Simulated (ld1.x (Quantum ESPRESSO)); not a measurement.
# Eu: TM pseudisation with PBE, scalar-relativistic reference atom.

ld1.x (Quantum ESPRESSO) 7.5 input, shortened:

```
&input
   title='Eu', zed=63., rel=1, dft='PBE', iswitch=3,
   config='[Xe] 4f7 5d0 6s1 6p1'
 /
 &inputp
   pseudotype=2, tm=.true., lloc=0,
   nlcc=.false.
 /
4
6P  2  1   1.00   0.00  4.20  4.20  0.0
5D  3  2   0.00   0.00  2.70  2.70  0.0
4F  4  3   7.00   0.00  1.45  1.45  0.0
6S  1  0   1.00   0.00  3.05  3.05  0.0
 &test
   configts(1)='4f7 5d0 6s1 6p1'
 /
```

(1) Estimate the cutoffs (Ry, on a coarse ladder) from which the occupation-weighted sum of valence levels, in a spherical-Bessel basis at the reference potential, stays within 10 and 1 mRy of its value at 400 Ry.

(2) What does a ghost test show?

(3) Which valence shell sets the plane-wave cutoff?

(4) Tests: 4f7 5d0 6s2 6p0; 4f7 5d0 6s1 6p0; 4f7 5d0 6s0 6p0; 4f7 5d0.5 6s1.5 6p0; 4f7 5d1 6s1 6p0; 4f7 5d0 6s0 6p2; 4f7 5d0 6s0 6p1. Which has the largest error in its energy relative to the reference configuration, and how large is it?

Results:

(1) 180 Ry and 300 Ry.

(2) No extra level below or beside the all-electron valence levels (p, d, f, s tested).

(3) 4f: its level needs 200 Ry to come within 1 mRy, against 8 Ry for 6s.

(4) 4f7 5d0 6s0 6p0, with +230 meV (all-electron minus pseudo) on +14.76 eV.

The calculation behind this took 4.5 s on one thread (processor not recorded).
